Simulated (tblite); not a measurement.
FGe, charge +1, singlet, at a GFN2-xTB geometry (a state made from the parent by changing its charge); GFN1-xTB run with tblite.

Here is a job for tblite.
```
$ tblite run mol.xyz --method gfn1 --charge 1 --spin 0 --etemp 2000 --json tblite.json --no-restart

# file mol.xyz
2

F     -0.00000000    -0.00000000    -1.32970099
Ge     0.00000000     0.00000000     0.37397840
```

The log (banner, timings and long lists left out):

```
xTB calculator
 | screened Coulomb repulsion
 | Coulomb electrostatics
 |  * isotropic Klopman-Ohno-Mataga-Nishimoto electrostatics
 |  * onsite third-order electrostatics
 | DFT-D3(BJ) dispersion correction

halogen bonding energy    0.0000000000000E+00 Eh
repulsion energy          4.5866747111938E-03 Eh
dispersion energy        -1.6311255186691E-04 Eh
number of electrons       1.0000000000000E+01 e
integral cutoff           4.0000000000000E+01 bohr

------------------------------------------------------------
  cycle        total energy    energy error   density error
------------------------------------------------------------
      1     -5.893363234727  -5.8977868E+00   9.5503679E-01
      2     -6.264364361320  -3.7100113E-01   2.6128264E-01
      3     -6.260056206820   4.3081545E-03   2.3969448E-01
      4     -6.219487128021   4.0569079E-02   2.6104288E-01
      5     -6.269615671477  -5.0128543E-02   1.7619253E-01
      6     -6.289515107932  -1.9899436E-02   8.8929605E-02
      7     -6.295828503629  -6.3133957E-03   3.8965387E-02
      8     -6.297241292469  -1.4127888E-03   1.1189096E-02
      9     -6.297349675724  -1.0838325E-04   3.9822772E-03
     10     -6.297363956617  -1.4280894E-05   1.0462554E-03
     11     -6.297364987960  -1.0313423E-06   8.0325172E-05
     12     -6.297364994075  -6.1152665E-09   2.5680719E-06
------------------------------------------------------------

electronic energy        -6.3017885562344E+00 Eh
total energy             -6.2973649940750E+00 Eh

Post processing:
 | Mayer-Wiberg bond orders

[Info] JSON dump of results written to 'tblite.json'
```
